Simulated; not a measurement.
All-electron atom: the bismuth ion Bi13+ in [Kr] 4d10 4f14 5s1.5 5p6 5d2 5f0.5 (fractional occupations, a model configuration).

Calculated with a radial shooting solver on a logarithmic mesh with Libxc functionals: scalar-relativistic Kohn-Sham, PBE, spin-polarised, spherical densities, finite nucleus; open shells are filled with parallel spins first (spin-orbit coupling, left out, can overturn this in heavy ions); Fermi nuclear charge, rms radius 5.5211 fm.

Energy parts (eV):
total: -584193.31
kinetic: 662300.23
electron-nucleus: -1442536.37
Hartree: 206526.15
exchange-correlation: -10483.33

Orbitals (lengths in bohr, moments of r in powers of bohr):
\begin{tabular}{lrrrrr}
orbital & occ. & eigenvalue (eV) & <r^4> & <1/r> & <r^2> \\ \hline
1s up & 1 & -90870.68 & 3.330e-07 & 103.2 & 0.0003464 \\
1s down & 1 & -90870.55 & 3.330e-07 & 103.2 & 0.0003464 \\
2s up & 1 & -16535.94 & 0.00004779 & 24.25 & 0.005245 \\
2s down & 1 & -16535.51 & 0.00004779 & 24.25 & 0.005245 \\
2p up & 3 & -14187.95 & 0.00003996 & 21.22 & 0.004485 \\
2p down & 3 & -14187.58 & 0.00003996 & 21.22 & 0.004485 \\
3s up & 1 & -4179.474 & 0.001709 & 8.991 & 0.03368 \\
3s down & 1 & -4179.186 & 0.001708 & 8.991 & 0.03368 \\
3p up & 3 & -3508.183 & 0.001916 & 8.113 & 0.03499 \\
3p down & 3 & -3507.877 & 0.001916 & 8.113 & 0.03499 \\
3d up & 5 & -2832.991 & 0.001470 & 7.607 & 0.02898 \\
3d down & 5 & -2832.600 & 0.001470 & 7.607 & 0.02898 \\
4s up & 1 & -1147.644 & 0.03678 & 3.883 & 0.1600 \\
4s down & 1 & -1147.127 & 0.03675 & 3.883 & 0.1600 \\
4p up & 3 & -927.1832 & 0.04930 & 3.487 & 0.1832 \\
4p down & 3 & -926.6730 & 0.04921 & 3.487 & 0.1831 \\
4d up & 5 & -674.8495 & 0.06492 & 3.142 & 0.2040 \\
4d down & 5 & -674.2373 & 0.06460 & 3.144 & 0.2037 \\
4f up & 7 & -396.6744 & 0.09339 & 2.771 & 0.2240 \\
4f down & 7 & -395.8902 & 0.09189 & 2.775 & 0.2227 \\
5s up & 1 & -390.5405 & 0.7017 & 1.717 & 0.7113 \\
5s down & 0.5 & -387.2585 & 0.6954 & 1.725 & 0.7075 \\
5p up & 3 & -323.3191 & 1.057 & 1.521 & 0.8698 \\
5p down & 3 & -319.6104 & 1.053 & 1.527 & 0.8670 \\
5d up & 2 & -242.9562 & 1.888 & 1.297 & 1.150 \\
5d down & 0 & -239.0618 & 1.904 & 1.297 & 1.153 \\
5f up & 0.5 & -163.1815 & 4.793 & 1.018 & 1.804 \\
5f down & 0 & -159.6810 & 4.923 & 1.010 & 1.828 \\
6s up & 0 & -189.4423 & 8.171 & 0.9048 & 2.471 \\
6s down & 0 & -186.8556 & 8.222 & 0.9001 & 2.481 \\
6p up & 0 & -164.2299 & 12.13 & 0.8143 & 3.009 \\
6p down & 0 & -161.8104 & 12.16 & 0.8131 & 3.013 \\
\end{tabular}

The highest occupied level is 5f up at -163.18 eV. The configuration is held as typed, so some empty levels lie below it. The electron density at the nucleus is 3.212e+06 e/bohr^3 (large components only). The spin density at the nucleus is 1364 e/bohr^3 (1s 4, 2s -3, 3s -0, 4s 5, 5s 1358).

Timing: the run behind this needed 0.21 s of wall time on one thread (processor not recorded).
